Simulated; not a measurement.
The gradient vanishes at this geometry of TaH4.

```xyz
5

Ta     0.0000     0.0000     0.0000
H      1.8599     0.0000     0.0000
H      0.0000     1.8599     0.0000
H     -1.8599     0.0000     0.0000
H      0.0000    -1.8599     0.0000
```
Charge 0, spin multiplicity 2.

### Question
Is this stationary point a minimum or a saddle point for Hartree-Fock/def2-TZVP with def2 ECPs, unrestricted? Give the evidence from the Hessian.

### Answer
Saddle of order 4, 982i, 706i, 626i, 626i cm⁻¹. Harmonic wavenumbers (cm⁻¹): 982i, 706i, 626i, 626i, 834, 1675 (the lowest ones). The lowest imaginary mode moves mainly H2, H3, H4, H5. Stepping along it and relaxing lowers the energy by 180.9 kJ/mol: the bonds are kept, in a shape that is four-coordinate with largest angles of 117° and 117° (that point against this one: H–Ta 1.79 against 1.86 Å; sorted bond angles differing by up to 63°), and the point group is then D2d (minimum). At the final point <S²> = 0.76. Spin–orbit coupling is left out, which matters for heavy atoms. The multiplicity was held at 2; other spin states were not compared, and one may lie lower.
